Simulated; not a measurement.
Species: H₃O, charge 0, multiplicity 2. SMILES: O.[H]
Geometry from a B3LYP-D3(BJ)/def2-TZVP optimisation:
```xyz
4

O      0.2540     0.2696     0.0104
H     -0.6053    -0.1667    -0.0041
H      0.8995    -0.4438    -0.0240
H     -2.3263    -1.5462    -0.0550
```
Charge 0, spin multiplicity 2.

Atomisation energy built up term by term with the program (kcal/mol; UHF references for open shells; valence terms freeze the core; atomic spin-orbit terms are left out). CBS(X,Y): correlation extrapolated as X^-3; Hartree-Fock from the larger set.

| term | basis | kcal/mol |
|---|---|---|
| Hartree-Fock | aug-cc-pVQZ | ? |
| CCSD correlation | CBS(aug-cc-pVTZ,aug-cc-pVQZ) | 74.35 |
| (T) | CBS(aug-cc-pVTZ,aug-cc-pVQZ) | ? |
| CCSDT - CCSD(T) | cc-pVDZ | 0.03 |
| (Q) | cc-pVDZ | 0.27 |
| core correlation | cc-pwCVTZ | 0.43 |
| scalar relativity (X2C) | cc-pVTZ-DK against cc-pVTZ | -0.27 |
| sum: De |  | ? |

**Question.** What belongs in the gaps?

**Answer.** 
- Hartree-Fock, kcal/mol: 155.14
- (T), kcal/mol: 3.68
- sum: De, kcal/mol: 233.6
